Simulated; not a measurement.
Kinetic energies: the exact non-interacting value of the Kohn-Sham orbitals and orbital-free approximations, as 100 (|E| - |E exact|)/|E exact|, negative where the magnitude is too small. Species: Fr+ [Rn]; Re74+ 1s1. All-electron calculation, non-relativistic Kohn-Sham, PBE, spin-polarised, spherical densities, point nucleus. Program: a radial shooting solver on a logarithmic mesh with Libxc functionals. Every spin shell is full or empty, so the densities are truly spherical. Functionals are evaluated on that one density, not self-consistently.

functional           Fr+    Re74+
exact (hartree)  22474.7  2812.01
Thomas-Fermi       -4.48    -8.22
TF + vW           +29.93   +91.78
TF + vW/9          -0.65    +2.89
TF + vW/5          +2.41   +11.78
APBEK              +0.06    +2.21
revAPBEK           +0.19    +3.10
Pearson            -0.80    -2.21
PG1               +12.02   +55.50
DePristo-Kress     -0.18    +3.10

Timing: of two timed runs behind this, the shorter took 0.09 s of wall time and the longer 0.44 s, on one thread (processor not recorded).
